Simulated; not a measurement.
Stepwise reaction of `[Cl][Zn][Cl]` with hydrogen sulfide, as a gas-phase model of exchange steps in deposition or etching. ΔE in kJ/mol; ΔG adds harmonic PBE0-D4 terms to CCSD(T)/CBS, at 1 bar.

Calculated with an electronic-structure code (gas phase, PBE0-D4/def2-TZVP geometries, no zero-point term in ΔE). CBS: MP2 limit from def2 TZ/QZ plus the TZ coupled-cluster correction, frozen cores. This one scheme is used for every species. Functionals use def2-TZVPP. B3LYP here is the variant with VWN-RPA as its local correlation; programs differ in this. Scalar relativity is left out up to krypton. One conformer a species, not always the lowest.

| step | reaction | PBE-D4 | B3LYP-D4 | ωB97M-V | CCSD(T)/CBS | ΔG(600 K) |
| --- | --- | --- | --- | --- | --- | --- |
| 1 | `[Cl][Zn][Cl]` + H₂S → `[SH][Zn][Cl]` + HCl | 25.8 | 32.5 | 33.4 | 34.4 | 25.7 |
| 2 | `[SH][Zn][Cl]` + H₂S → `[SH][Zn][SH]` + HCl | 29.3 | 36.3 | 37.0 | 37.3 | 40.9 |

Problem. By hand: ΔE of the 2 steps together at CCSD(T)/CBS.

Solution. (34.4) + (37.3) = 71.7 kJ/mol, or 35.8 kJ/mol a step.

In ΔE the steps differ by no more than 2.9 kJ/mol. All are uphill at CCSD(T)/CBS. ΔG lies between 25.7 and 40.9 kJ/mol a step. PBE-D4 differs from CCSD(T)/CBS by -8.6 to -8.0 kJ/mol a step. Isolated molecules leave out the surface, adducts and barriers. Largest T1 diagnostic: 0.014.

Wall-clock times of runs on species here (2 to 5 atoms): CCSD(T)/def2-TZVPP single point (2 runs), 0.25 to 0.3 s each on 2 threads; PBE0-D4/def2-TZVP vibrational analysis (5 runs), 1.5 s to 2.1 min each on 2 to 4 threads. The processor was Arm Neoverse V2 (where recorded). Some hosts were shared, and the program was a development build.
